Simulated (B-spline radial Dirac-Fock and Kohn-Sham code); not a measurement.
## Core-hole lifetimes of Ta⁺

System: the Ta⁺ ion in the configuration [Xe] 4f14 5d2 6s1 6p1 (not the ground configuration).

These are calculated numbers from a radial B-spline solver; the model is independent-particle rates on relativistic LDA orbitals of the hole state (multipoles up to L = 3, Coulomb Auger matrix elements, transition energies from Dirac-Fock).

Partial widths are in eV. Coster-Kronig decay leaves a hole in the same principal shell; its rates are the weakest part of the model, often 1.5 to 2.5 times too large and more for N holes. Holes without an open Auger channel, or with an unreliable SCF state, are not listed.

```csv
hole,radiative,Auger,Coster-Kronig,total,fluorescence yield,lifetime (fs)
K,35.2,1.55,0,36.8,0.958,0.0179
L1,0.764,1.89,3.06,5.71,0.134,0.115
L2,1.30,2.77,0.670,4.74,0.274,0.139
L3,1.17,3.51,0,4.68,0.250,0.141
M1,0.0271,0.984,15.6,16.6,0.00163,0.0397
M2,0.0281,1.08,10.6,11.7,0.00241,0.0564
M3,0.0293,1.30,8.96,10.3,0.00285,0.0640
M4,0.0335,1.67,0.0191,1.72,0.0195,0.383
M5,0.0317,1.74,0,1.77,0.0179,0.373
N1,0.000864,0.0977,13.2,13.3,6.51e-05,0.0496
N2,0.00151,0.0980,11.7,11.8,0.000128,0.0559
N3,0.000969,0.106,9.77,9.88,9.81e-05,0.0666
N4,0.00126,0.0937,6.97,7.06,0.000179,0.0932
N5,0.00113,0.108,6.70,6.81,0.000165,0.0967
N6,1.66e-07,0.00900,0,0.00900,1.85e-05,73.2
N7,1.45e-07,0.00909,0,0.00909,1.60e-05,72.4
```
